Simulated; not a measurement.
Reactions of C₃H₁₀Si₂ (`C[SiH2]C=C[SiH3]`).

Program: an electronic-structure code. Geometries: PBE0-D4/def2-TZVP. ΔE: electronic, gas phase. CBS: MP2 limit from def2 TZ/QZ plus the TZ coupled-cluster correction, frozen cores. This one scheme is used for every species. Double bonds are as drawn, so ΔE can hold a change between cis and trans. Functionals use def2-TZVPP. B3LYP here is the variant with VWN-RPA as its local correlation; programs differ in this. def2 core potentials past Kr. For Br, Ge, Sn outer-core shells are correlated without core-valence functions, which leaves a few kJ/mol of doubt a bond. Scalar relativity is left out up to krypton. One conformer a species, not always the lowest.

```json
{"reaction": "`C[SiH2]/C=C/[SiH3]` + HBr → `[SiH3]/C=C/Br` + `C[SiH3]`", "CCSD(T)/CBS(def2) (kJ/mol)": "46"}
{"reaction": "`C[SiH2]/C=C/[SiH3]` + `C=CS` → `C=CS[SiH2]C` + `C=C[SiH3]`", "CCSD(T)/CBS(def2) (kJ/mol)": "?"}
{"reaction": "`C[SiH2]/C=C/[SiH3]` + `[OH][GeH3]` → `C[SiH2][O][GeH3]` + `C=C[SiH3]`", "CCSD(T)/CBS(def2) (kJ/mol)": "-109"}
{"reaction": "`C[SiH2]/C=C/[SiH3]` + HCl → `[SiH3]/C=C/Cl` + `C[SiH3]`", "CCSD(T)/CBS(def2) (kJ/mol)": "51"}
{"reaction": "`C[SiH2]/C=C/[SiH3]` + `NO` → `CON` + `[SiH3]/C=C/[SiH3]`", "CCSD(T)/CBS(def2) (kJ/mol)": "84"}
{"reaction": "`C[SiH2]/C=C/[SiH3]` + `CCO` → `CCO[SiH2]C` + `C=C[SiH3]`", "CCSD(T)/CBS(def2) (kJ/mol)": "?"}
{"reaction": "`C[SiH2]/C=C/[SiH3]` + `B1N[SiH2]1` → `C[SiH2]B1N[SiH2]1` + `C=C[SiH3]`", "CCSD(T)/CBS(def2) (kJ/mol)": "4"}
{"reaction": "`C[SiH2]/C=C/[SiH3]` + `N[PH][AlH2]` → `C[SiH2]N[PH][AlH2]` + `C=C[SiH3]`", "CCSD(T)/CBS(def2) (kJ/mol)": "-58"}
{"reaction": "`C[SiH2]/C=C/[SiH3]` + `CBN` → `CBN[SiH2]C` + `C=C[SiH3]`", "CCSD(T)/CBS(def2) (kJ/mol)": "?"}
{"reaction": "`C[SiH2]/C=C/[SiH3]` + `[F][SnH]([F])[F]` → `[CH3][Sn]([F])([F])[F]` + `[SiH3]/C=C/[SiH3]`", "CCSD(T)/CBS(def2) (kJ/mol)": "-11"}
```

Q: Fill in the missing values. (An estimate is asked.)

A: the program gave: `C[SiH2]/C=C/[SiH3]` + `C=CS` → `C=CS[SiH2]C` + `C=C[SiH3]`: -59.7 kJ/mol; `C[SiH2]/C=C/[SiH3]` + `CCO` → `CCO[SiH2]C` + `C=C[SiH3]`: -93.7 kJ/mol; `C[SiH2]/C=C/[SiH3]` + `CBN` → `CBN[SiH2]C` + `C=C[SiH3]`: -43.4 kJ/mol.

Largest T1 diagnostic: 0.015, for `[F][SnH]([F])[F]`.

Wall times of runs on species here (2 to 15 atoms): PBE0-D4/def2-TZVPP single point (24 runs), 0.2 to 6.5 s each on 2 to 4 threads, plus one NVIDIA H100 GPU for one of the runs; PBE0-D4/def2-TZVP relaxation (24 runs), 0.65 to 75 s each on 2 to 4 threads, plus one NVIDIA H100 GPU for 2 of the runs; CCSD(T)/def2-TZVPP single point (24 runs), 0.25 s to 17 min each on 2 to 4 threads, plus one NVIDIA H100 GPU for 3 of the runs; PBE0-D4/def2-TZVP vibrational analysis (21 runs), 1.5 s to 4.6 min each on 2 to 4 threads, plus one NVIDIA H100 GPU for one of the runs. They ran on various AMD EPYC, Arm Neoverse and Intel Xeon processors (where recorded). Some hosts and some GPUs were shared with other jobs. The program was a development build.
